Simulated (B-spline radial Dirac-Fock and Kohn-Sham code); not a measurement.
# The L3-M23M23 Auger spectrum of Bk³⁸⁺

System: berkelium as Bk³⁸⁺ in the configuration [Kr] 4d10 4f13.

The computed values come from a radial finite-basis atomic code: Dirac-Fock (average of configuration) total-energy differences with a finite nucleus, the Breit interaction including its frequency dependence, and self-energy and vacuum-polarisation corrections. The two-hole levels come from diagonalising the Coulomb interaction among the jj configurations; intensities are independent-particle Coulomb rates. Kinetic energies are from the vacuum level. Correlation and solid-state effects are left out. Open outer shells are spectators and are not coupled to the holes.

| kinetic energy (eV) | J | leading jj holes (weight) | leading LS term (weight) |
| --- | --- | --- | --- |
| 5710.6 | 0 | M2M2 (1.00) | ³P0 (0.66) |
| 6896.1 | 2 | M2M3 (1.00) | ¹D2 (0.67) |
| 6909.1 | 1 | M2M3 (1.00) | ³P1 (1.00) |
| 8053.9 | 0 | M3M3 (1.00) | ¹S0 (0.66) |
| 8080.3 | 2 | M3M3 (1.00) | ³P2 (0.67) |

The intensity is shared as follows: 8080.3 eV 39.5 %, 6896.1 eV 33.5 %, 6909.1 eV 14.7 %, 8053.9 eV 12.3 %, 5710.6 eV 0.0 %.

The strongest line, by its leading LS label ³P2, lies at 8080.3 eV. The mean weight of the leading component is 1.00 in jj and 0.73 in LS coupling, so jj labels describe these levels better.
